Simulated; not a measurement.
Problem. These are the eigenvalues of the occupied orbitals of an atom or ion with whole-number occupations (eV). All-electron calculation, Dirac Kohn-Sham, PBEsol, spin-unpolarised, spherical densities, finite nucleus; Fermi nuclear charge, rms radius of each element as measured or else 0.836 A^(1/3) + 0.57 fm. Program: a radial shooting solver on a logarithmic mesh with Libxc functionals.

orbital  eigenvalue
1s1/2     -149436.8
2s1/2     -29081.92
2p1/2     -28198.65
2p3/2     -21715.92
3s1/2     -7580.833
3p1/2     -7164.223
3p3/2     -5630.850
3d3/2     -4975.128
3d5/2     -4685.144
4s1/2     -2049.011
4p1/2     -1852.841
4p3/2     -1432.817
4d3/2     -1123.551
4d5/2     -1049.870
4f5/2     -642.1632
4f7/2     -621.4509
5s1/2     -484.1673
5p1/2     -401.7881
5p3/2     -290.9460
5d3/2     -170.5284
5d5/2     -154.2784
6s1/2      -78.4855
6p1/2      -53.8519
6p3/2      -37.2193
5f5/2      -22.0449
5f7/2      -19.7006

Which element is it, and in what charge state? The configuration may be excited. Open shells, if any, fill j = l - 1/2 first.

Solution. Z = 102, nobelium, charge +2: No2+ in [Rn] 5f14. The list shows which subshells hold electrons but not how many an open one holds; the 1s level, -5491.7 hartree, gives Z - s = 104.8 by -(Z - s)^2/2, which with screening and relativity narrows Z to a few neighbours, and the depths of the outer levels then fix element, charge and occupations together.

Timing: the calculation behind this took 0.2 s of wall time on one thread of Arm Neoverse V2. The host was shared with other jobs, which can slow a run.
